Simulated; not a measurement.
Cost and result up the ladder for MoO naphthalocyanine (C48H24MoN8O) (82 atoms). Total charge 0; singlet. Geometry: r2SCAN-D4/def2-SVP.

```xyz
82

C     5.178   -5.523   -4.917
C     4.388   -6.566   -4.372
C     3.324   -6.274   -3.543
C     2.993   -4.928   -3.219
C     1.902   -4.619   -2.367
C     1.629   -3.291   -2.098
C     2.420   -2.242   -2.651
C     3.495   -2.508   -3.475
C     3.799   -3.861   -3.779
C     4.888   -4.205   -4.627
C     1.874   -0.995   -2.136
N     2.456    0.177   -2.320
C     2.069    1.311   -1.758
N     0.941    1.518   -0.989
C     0.930    2.818   -0.526
N     0.041    3.370    0.284
C    -0.938    2.718    0.888
N    -1.244    1.367    0.802
C    -2.223    1.067    1.732
N    -2.778   -0.108    1.951
C    -2.386   -1.223    1.351
N    -1.363   -1.385    0.434
C    -1.246   -2.729    0.124
N    -0.348   -3.313   -0.657
C     0.598   -2.655   -1.295
N     0.762   -1.283   -1.359
C    -2.270   -3.469    0.840
C    -2.579   -4.816    0.881
C    -3.649   -5.240    1.710
C    -4.028   -6.610    1.789
C    -5.070   -7.015    2.597
C    -5.788   -6.066    3.370
C    -5.450   -4.730    3.322
C    -4.382   -4.270    2.501
C    -4.030   -2.898    2.445
C    -2.991   -2.516    1.617
C    -2.601    2.285    2.430
C    -3.524    2.527    3.429
C    -3.678    3.856    3.902
C    -4.617    4.176    4.923
C    -4.761    5.471    5.378
C    -3.968    6.513    4.834
C    -3.047    6.242    3.842
C    -2.869    4.921    3.345
C    -1.925    4.635    2.324
C    -1.808    3.333    1.878
C     2.098    3.506   -1.044
C     2.547    4.806   -0.902
C     3.747    5.186   -1.555
C     4.263    6.509   -1.450
C     5.433    6.871   -2.086
C     6.148    5.923   -2.863
C     5.681    4.631   -2.989
C     4.478    4.217   -2.349
C     3.994    2.890   -2.471
C     2.819    2.552   -1.825
H     6.019   -5.768   -5.574
H     4.628   -7.608   -4.608
H     2.713   -7.077   -3.120
H     1.289   -5.415   -1.935
H     4.100   -1.696   -3.888
H     5.496   -3.397   -5.049
H    -2.014   -5.539    0.286
H    -3.474   -7.339    1.190
H    -5.348   -8.072    2.644
H    -6.612   -6.400    4.007
H    -6.003   -3.996    3.916
H    -4.572   -2.158    3.041
H    -4.126    1.714    3.846
H    -5.228    3.370    5.342
H    -5.487    5.698    6.165
H    -4.092    7.536    5.203
H    -2.434    7.045    3.419
H    -1.306    5.431    1.899
H     1.989    5.529   -0.299
H     3.710    7.238   -0.850
H     5.813    7.893   -1.995
H     7.074    6.223   -3.364
H     6.231    3.898   -3.588
H     4.539    2.152   -3.067
Mo   -0.634    0.172   -0.804
O    -1.605    0.503   -2.119
```

The program on 11 threads of AMD EPYC 7R13 on a shared host and a whole NVIDIA H100 80GB HBM3. Times are rough, and most runs start from the orbitals of an earlier one. No level here is sound enough to serve as a yardstick. Binding counts from free atoms at the same level (C triplet, N quartet, H doublet, Mo septet, O triplet; other spins of the atoms weren't run), without zero-point energy or a counterpoise term.

In the def2 sets Mo takes a core potential; there is no spin–orbit coupling. Single mean-field runs in def2-SVP, def2-TZVP are fitted with def2-universal-jkfit.

Run but left out: HF/STO-3G (restricted singlet, unstable in another Hartree–Fock run and untested here); MP2/def2-SVP (restricted singlet, unstable towards broken spin symmetry).

```json
{"level": "PBE-D4/def2-SVP", "functions": "949", "binding energy per atom (eV)": "6.06", "remarks": "restricted SCF unstable in HF"}
{"level": "r2SCANh-D4/def2-TZVP", "functions": "1951", "binding energy per atom (eV)": "5.64", "remarks": "restricted SCF unstable in HF"}
{"level": "PBE0-D4/def2-TZVP (with forces)", "functions": "1951", "binding energy per atom (eV)": "5.77", "remarks": "restricted SCF unstable in HF"}
{"level": "PBE0-D4/def2-SVP", "functions": "949", "binding energy per atom (eV)": "5.88", "remarks": "restricted SCF unstable in HF"}
{"level": "r2SCAN-D4/def2-TZVP", "functions": "1951", "binding energy per atom (eV)": "5.69", "remarks": "restricted SCF unstable in HF"}
{"level": "PBE-D4/def2-TZVP (with forces)", "functions": "1951", "binding energy per atom (eV)": "5.95", "remarks": "restricted SCF unstable in HF"}
```

Task: Estimate how long each takes.

Result: PBE-D4/def2-SVP 12 s; PBE0-D4/def2-SVP 15 s; r2SCAN-D4/def2-TZVP 22 s; PBE-D4/def2-TZVP (with forces) 24 s; r2SCANh-D4/def2-TZVP 26 s; PBE0-D4/def2-TZVP (with forces) 33 s. On shared hardware such times vary by a factor of up to 3.
